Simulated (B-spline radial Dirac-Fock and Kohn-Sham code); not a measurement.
**Conversion-electron coefficients: Fm, 31.9 keV**

Z = 100 (fermium), transition energy 31.9 keV. The computed values come from a radial finite-basis atomic code: a Dirac-Hartree-Slater potential of the neutral atom with a Latter tail (no hole, which puts coefficients of high multipoles low close above an edge), finite nucleus with surface currents. The K shell is not open to conversion at this energy. Subshells that would emit electrons below 1 keV are left out.

The run's input, task.json:

```json
{"items": [{
  "Z": 100,
  "q": 0,
  "cfg": [[1, 0, 2], [2, 0, 2], [2, 1, 6], [3, 0, 2], [3, 1, 6], [3, 2, 10], [4, 0, 2], [4, 1, 6], [4, 2, 10], [4, 3, 14], [5, 0, 2], [5, 1, 6], [5, 2, 10], [5, 3, 12], [6, 0, 2], [6, 1, 6], [7, 0, 2]],
  "A": 257,
  "rrms": 5.8852,
  "do": "conversion",
  "gamma": [31.9],
  "edges": {"L1": 27619.22, "L2": 26792.77, "L3": 20893.04, "M1": 7179.71, "M2": 6784.93, "M3": 5392.11, "M4": 4760.33, "M5": 4491.54, "N1": 1925.93, "N2": 1739.42, "N3": 1359.21, "N4": 1061.41, "N5": 993.46, "N6": 599.63, "N7": 580.56, "O1": 445.89, "O2": 367.88, "O3": 268.68, "O4": 153.36, "O5": 138.57, "P1": 64.3}
}]}
```

Command: `python xray2_run.py task.json out`

| subshell | electron energy (keV) | E1 | E2 | E3 | M2 | M5 |
| --- | --- | --- | --- | --- | --- | --- |
| L1 | 4.28 | 0.379 | 81.8 | 1170 | 12500 | 3.33e+06 |
| L2 | 5.11 | 0.813 | 2460 | 138000 | 545 | 51600 |
| L3 | 11.01 | 0.988 | 2070 | 121000 | 6680 | 1.94e+09 |
| M1 | 24.72 | 0.110 | 26.9 | 1160 | 3750 | 5.32e+07 |
| M2 | 25.12 | 0.150 | 681 | 62300 | 241 | 2.32e+06 |
| M3 | 26.51 | 0.196 | 603 | 45000 | 2040 | 2.34e+09 |
| M4 | 27.14 | 0.0599 | 10.2 | 6460 | 41.2 | 3.23e+07 |
| M5 | 27.41 | 0.0697 | 5.23 | 11800 | 1.39 | 1.95e+09 |
| total |  | 2.98 | 6430 | 438000 | 28200 | 8.48e+09 |

**Question.** For a pure M5 transition, what fraction of decays emits a photon?

**Answer.** 1/(1 + α) = 1.18e-10 with the total α = 8.48e+09; the total includes the outer subshells that are not listed.
